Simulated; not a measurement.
Ir2(CO)8 unbridged (Ir2C8O8), relaxed as a singlet with RKS PBE-D4/def2-SVP, starting from the GFN1-xTB geometry. Force threshold 0.03 eV/Å.

In the def2 sets Ir takes a core potential; there is no spin–orbit coupling.

Start:

Cartesian coordinates in Å:
```
C 0.5718 -0.0208 -2.4188
C 2.3400 0.6521 -0.5267
C 1.7350 -1.5717 0.8328
C -0.0373 -2.2453 -1.0621
C -2.4760 -0.1421 -0.1802
C 0.1694 1.7362 1.7709
C -1.1752 -0.5523 2.1226
C -1.1285 2.1437 -0.5352
Ir 1.0369 -0.7175 -0.7139
Ir -1.0380 0.7171 0.7161
O 0.2848 0.3998 -3.4462
O 3.1218 1.4834 -0.4126
O 2.1551 -2.0821 1.7700
O -0.6909 -3.1640 -1.2714
O -3.3400 -0.6631 -0.7253
O 0.9032 2.3471 2.4059
O -1.2547 -1.3227 2.9683
O -1.1775 3.0022 -1.2943
```

| step | energy (eV) | largest force component (eV/Å) | SCF passes |
| --- | --- | --- | --- |
| 1 | -30315.4113 | 1.382 | 23 |
| 2 | -30315.6193 | 0.867 | 27 |
| 3 | -30315.7415 | 0.163 | 29 |
| 4 | -30315.8254 | 0.309 | 29 |
| 5 | -30315.9347 | 0.351 | 28 |
| 6 | -30316.0891 | 0.560 | 29 |
| 7 | -30316.2340 | 0.658 | 29 |
| 8 | -30316.3345 | 0.568 | 29 |
| 9 | -30316.3988 | 0.587 | 29 |
| 10 | -30316.4521 | 0.420 | 29 |
| 11 | -30316.4863 | 0.172 | 29 |
| 12 (rejected) | -30316.4818 | 1.174 | 29 |
| 13 | -30316.5027 | 0.129 | 30 |
| 14 | -30316.5107 | 0.270 | 22 |
| 15 | -30316.5138 | 0.271 | 22 |
| 16 | -30316.5163 | 0.171 | 22 |
| 17 | -30316.5181 | 0.049 | 22 |
| 18 | -30316.5182 | 0.032 | 24 |
| 19 | -30316.5184 | 0.002 | 24 |

Force components are those of the run's own axes.

End:

Cartesian coordinates in Å:
```
C 1.440 -0.206 -2.526
C 2.042 0.721 0.125
C 1.959 -2.150 0.186
C -0.552 -1.754 -1.152
C -2.850 0.080 0.601
C -0.549 2.274 1.739
C -0.455 -0.581 2.041
C -1.036 1.615 -1.013
Ir 1.027 -0.711 -0.707
Ir -1.027 0.712 0.707
O 1.754 0.029 -3.617
O 2.688 1.557 0.601
O 2.569 -3.024 0.642
O -1.465 -2.405 -1.444
O -3.968 -0.228 0.592
O -0.352 3.219 2.381
O -0.146 -1.333 2.867
O -1.077 2.182 -2.023
```

By distances, no bond broke or formed. The bond that changes most is C7–Ir10, from 1.90 to 1.94 Å (atoms count from 1).

No frequencies were taken in this run, so the end may be a saddle point.

It took 47 s on 2 threads of AMD EPYC 7R13 on a shared host and a share (18 GiB) of an NVIDIA H100 80GB HBM3, peak host memory 0.91 GiB.
